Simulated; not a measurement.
All-electron atom: Bk I in [Rn] 5f9 7p2 (not the ground configuration).

Method: scalar-relativistic Kohn-Sham, LDA (Slater exchange, VWN5 correlation), spin-polarised, spherical densities, finite nucleus; open shells are filled with parallel spins first (spin-orbit coupling, left out, can overturn this in heavy ions); Fermi nuclear charge, rms radius 5.82 fm (estimated from 0.836 A^(1/3) + 0.57 fm); computed with a radial shooting solver on a logarithmic mesh with Libxc functionals.

Energy parts (hartree):
part                       energy
total                 -32032.5266
kinetic                38508.5092
electron-nucleus      -81868.3038
Hartree                11831.8276
exchange-correlation    -504.5596

Orbitals (lengths in bohr, moments of r in powers of bohr):
orbital  occ.  eigenvalue (hartree)      <r>
1s up       1             -4849.640  0.01261
1s down     1             -4849.640  0.01261
2s up       1             -925.8209  0.05288
2s down     1             -925.8195  0.05288
2p up       3             -754.7949  0.05001
2p down     3             -754.7936  0.05000
3s up       1             -237.7606   0.1366
3s down     1             -237.7391   0.1366
3p up       3             -190.8632   0.1420
3p down     3             -190.8408   0.1420
3d up       5             -153.2870   0.1295
3d down     5             -153.2688   0.1295
4s up       1             -62.44533   0.2941
4s down     1             -62.42935   0.2941
4p up       3             -47.15064   0.3190
4p down     3             -47.13577   0.3190
4d up       5             -32.86583   0.3300
4d down     5             -32.84947   0.3300
4f up       7             -18.13697   0.3215
4f down     7             -18.11427   0.3214
5s up       1             -14.28090   0.6013
5s down     1             -14.21174   0.6004
5p up       3              -9.41834   0.6800
5p down     3              -9.33252   0.6788
5d up       5              -4.61415   0.7901
5d down     5              -4.51467   0.7887
5f up       7              -0.29016    1.223
5f down     2              -0.19465    1.260
6s up       1              -2.15801    1.325
6s down     1              -2.06592    1.334
6p up       3              -1.02328    1.671
6p down     3              -0.95443    1.692
6d up       0              -0.13656    3.103
6d down     0              -0.09648    3.197
7s up       0              -0.23455    3.698
7s down     0              -0.19556    3.737
7p up       2              -0.09381    5.348
7p down     0              -0.06082    5.842

The highest occupied level is 7p up at -2.553 eV. The configuration is held as typed, so some empty levels lie below it. Summed over all electrons, <r^2> = 120.0 bohr^2, which gives a Langevin (diamagnetic) susceptibility term of -95.1 x 10^-6 cm^3/mol. Spin moment in Bohr magnetons: 7. The electron density at the nucleus is 1.05e+07 e/bohr^3 (large components only). The spin density at the nucleus is -17.27 e/bohr^3 (1s -0.23, 2s -3.29, 3s -14.44, 4s 10.49, 5s -56.06, 6s 46.26). The density falls to 0.001 e/bohr^3 at r = 5.66 bohr.

Timing: the run behind this took 0.36 s (wall time) on one thread (processor not recorded).
